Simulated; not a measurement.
PBE against CCSD(T) for CdCl. Each level is taken at its own relaxed geometries (where no basis is named, def2-TZVP with def2 ECPs; correlated levels with the program's default frozen cores; DFT functionals carry a dispersion term only where D3 is named).

The structure compared is the lowest at CCSD(T) among those that both levels reach and that pass the checks made (modes over 15 cm⁻¹, clear bonding, no singlet with degenerate open orbitals and, where defined, T1 under 0.022 for singlets or 0.03 for open shells and <S²> within 0.1 of the pure value). Its geometry at PBE:

```xyz
2

Cd    -0.6817    -0.7086    -0.6773
Cl     0.6817     0.7086     0.6773
```
Charge 0, spin multiplicity 2.

```
quantity                              PBE  r2SCAN   PBE0  CCSD(T)
----------------------------------  -----  ------  -----  -------
mean Cl–Cd bond of the doublet (Å)  2.388   2.359  2.362        …
highest mode of the doublet (cm⁻¹)    287     311    310        …
```

Problem. Estimate the withheld CCSD(T) values from the levels shown.

Solution. 
- mean Cl–Cd bond of the doublet (Å), CCSD(T): 2.348
- highest mode of the doublet (cm⁻¹), CCSD(T): 322

PBE − CCSD(T): mean Cl–Cd bond of the doublet (Å) +0.040; highest mode of the doublet (cm⁻¹) -34.

Open shells are unrestricted. CCSD(T) started from a stationary point reached with PBE0/def2-TZVP with def2 ECPs. Multiplicity 4 is left out (unconverged or unlike at the two levels, or too high above the lowest end found). The multiplicity alone is fixed; the levels may sit in different spatial states. 

CCSD(T) is a level with limits of its own, so these are differences from it and not errors. Differences are taken before rounding.
Like structures have the same bonds, angles within 12° and torsions within 30°; open shells and d-metal species must also agree within 0.045 Å and 12 % in the top mode, and such a diatomic may not be both longer by over 0.015 Å and stiffer by over 3 % at one level, to screen out the grossest mismatches of electronic state.
Spin–orbit coupling is left out, which matters for heavy atoms.
CCSD(T): Frozen orbitals beyond the core potentials: 5.
Bonds are judged by distance (1.2 times the sum of covalent radii, 1.32 for bridging hydrogen, 1.5 where pieces are held stiffly; atoms across a flat four-ring of two O, N, S or halogen bridges, and doubly bridged s-block atoms, are not joined).
